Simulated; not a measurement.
Results of a calculation; reference values are marked as such.
Rg0.625+, 110.375 electrons, occupied as [Rn] 5f14 6d10 7s0.375 (fractional occupations, a model configuration). Code: a radial shooting solver on a logarithmic mesh with Libxc functionals. Model: scalar-relativistic Kohn-Sham, BLYP, spin-unpolarised, spherical densities, point nucleus.

Radial electron density D(r) = 4 pi r^2 rho(r):

```
   r/bohr * D(r) (the largest magnitude, 232, reaches the edge; | marks zero)
 0.002506 |                                *
 0.002917 |                                   *
 0.003396 |                                     *
 0.003985 |                                       *
 0.004639 |                                        *
 0.005444 |                                         *
 0.006338 |                                        *
 0.007378 |                                       *
 0.008659 |                                     *
  0.01008 |                                   *
  0.01183 |                                  *
  0.01377 |                                  *
  0.01603 |                                    *
  0.01881 |                                         *
   0.0219 |                                              *
   0.0257 |                                                   *
  0.02992 |                                                      *
  0.03511 |                                                     *
  0.04088 |                                                 *
  0.04759 |                                             *
  0.05584 |                                          *
  0.06501 |                                             *
  0.07629 |                                                  *
  0.08881 |                                                      *
   0.1034 |                                                    *
   0.1213 |                                            *
   0.1413 |                                      *
   0.1658 |                                     *
    0.193 |                                        *
   0.2265 |                                         *
   0.2636 |                                   *
   0.3069 |                         *
   0.3602 |                  *
   0.4193 |                *
    0.492 |                 *
   0.5728 |                *
   0.6668 |            *
   0.7825 |         *
    0.911 |      *
    1.069 |     *
    1.245 |   *
    1.449 |  *
      1.7 | *
    1.979 |*
    2.323 |*
    2.704 *
    3.173 *
    3.694 *
    4.301 *
    5.047 *
    5.875 *
    6.895 *
    8.027 *
```

D(r) has 5 maxima, at r = 0.00527, 0.0314, 0.0917, 0.216, 0.496 bohr, and minima at 0.0124, 0.0558, 0.157, 0.413 bohr, inside which lie 1.78, 10.49, 30.30, 62.83 electrons.

Timing: the calculation behind this took 0.3 s of wall time on one thread (processor not recorded).
